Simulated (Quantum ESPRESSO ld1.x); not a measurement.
All-electron atom: Po XLI in [Kr] 4d8 (the NIST ground configuration). Calculated with ld1.x of Quantum ESPRESSO 7.5: Dirac Kohn-Sham, BLYP, spin-unpolarised, spherical densities, point nucleus; open shells are shared between the two j in proportion to 2j + 1.

Radial electron density D(r) = 4 pi r^2 rho(r):

r (bohr),D(r) (e/bohr)
0.001906,34.38
0.002462,46.88
0.00318,62.22
0.004141,80.31
0.005349,98.33
0.00691,113.9
0.008926,123.3
0.01162,123.9
0.01501,117.1
0.01939,110.6
0.02505,115.0
0.03236,134.3
0.04214,155.8
0.05443,155.5
0.07031,134.8
0.09083,127.1
0.1183,144.0
0.1528,134.6
0.1973,84.55
0.2549,59.35
0.3293,65.65
0.4288,44.71
0.5539,13.29
0.7155,1.487
0.9242,0.05237
1.203,0.0003584

D(r) has 4 maxima, at r = 0.0103, 0.0479, 0.129, 0.327 bohr, and minima at 0.0205, 0.0852, 0.255 bohr, inside which lie 2.04, 11.06, 29.18 electrons.

Timing: the calculation behind this took 1.6 s (wall time) on one thread (processor not recorded).
